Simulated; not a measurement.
Reactions of C6H10O2, SMILES `CC(=O)C(C)C(C)=O`.

Program: an electronic-structure code. Geometries: PBE0-D4/def2-TZVP. ΔE: electronic, gas phase. CCSD(T)/CBS adds triple-zeta CCSD(T) − MP2 to the extrapolated MP2 energy (def2 sets, frozen cores). This one scheme is used for every species. DFT in def2-TZVPP. Triplets are unrestricted, without spin–orbit coupling. For Ge, Se, Ti outer-core shells are correlated without core-valence functions, which leaves a few kJ/mol of doubt a bond. Scalar relativity is left out up to krypton. One conformer a species, not always the lowest. Close contacts that the SMILES don't draw, and that count in the energies: Ge···O 2.15 Å in `CC(=O)[O][Ge]([F])([F])[F]`.

| reaction | B2PLYP (eV) | r2SCAN-D4 (eV) | MP2/CBS(def2) (eV) | CCSD(T)/CBS(def2) (eV) |
| --- | --- | --- | --- | --- |
| `CC(=O)C(C)C(C)=O` + H₂ → `CC(=O)CC(C)=O` + CH₄ | -0.77 | -0.69 | -0.61 | -0.65 |
| `CC(=O)C(C)C(C)=O` → `CC(=O)CC(C)=O` + `[CH2]` (triplet) | 4.41 | 4.31 | 4.71 | 4.56 |
| `CC(=O)C(C)C(C)=O` + ethane → `CCC(C(C)=O)C(C)=O` + CH₄ | -0.05 | -0.09 | -0.12 | -0.10 |
| `CC(=O)C(C)C(C)=O` + NH₃ → `CC(N)=O` + `CCC(C)=O` | -0.55 | -0.52 | -0.38 | -0.39 |
| `CC(=O)C(C)C(C)=O` + `C=CCl` → `C=C(Cl)C(C)=O` + `CCC(C)=O` | -0.08 | -0.05 | -0.05 | -0.04 |
| `CC(=O)C(C)C(C)=O` + `[SH][Ti]([Cl])([Cl])[Cl]` → `C[S][Ti]([Cl])([Cl])[Cl]` + `CC(=O)CC(C)=O` | 0.03 | 0.06 | 0.05 | 0.07 |
| `CC(=O)C(C)C(C)=O` + `N=C1O[SiH]1O` → `CO[SiH]1OC1=N` + `CC(=O)CC(C)=O` | 0.51 | 0.56 | 0.67 | 0.60 |
| `CC(=O)C(C)C(C)=O` + H₂Se → `CC(=O)[SeH]` + `CCC(C)=O` | -0.18 | -0.17 | -0.10 | -0.07 |
| `CC(=O)C(C)C(C)=O` + `[OH][Ge]([F])([F])[F]` → `CC(=O)[O][Ge]([F])([F])[F]` + `CCC(C)=O` | -0.44 | -0.52 | -0.29 | -0.35 |

Largest T1 diagnostic: 0.026, for `[SH][Ti]([Cl])([Cl])[Cl]`, so its coupled-cluster energy is less sure.

Wall-clock times of runs on species here (2 to 21 atoms): PBE0-D4/def2-TZVPP single point (20 runs), 0.05 to 16 s each on 2 to 8 threads, plus one NVIDIA H100 GPU for 3 of the runs; PBE0-D4/def2-TZVP vibrational analysis (16 runs), 0.15 s to 3.7 min each on 2 to 8 threads, plus one NVIDIA H100 GPU for one of the runs. They ran on various AMD EPYC, Arm Neoverse and Intel Xeon processors (where recorded). Some hosts and some GPUs were shared, so the times are rough. The program was a development build.
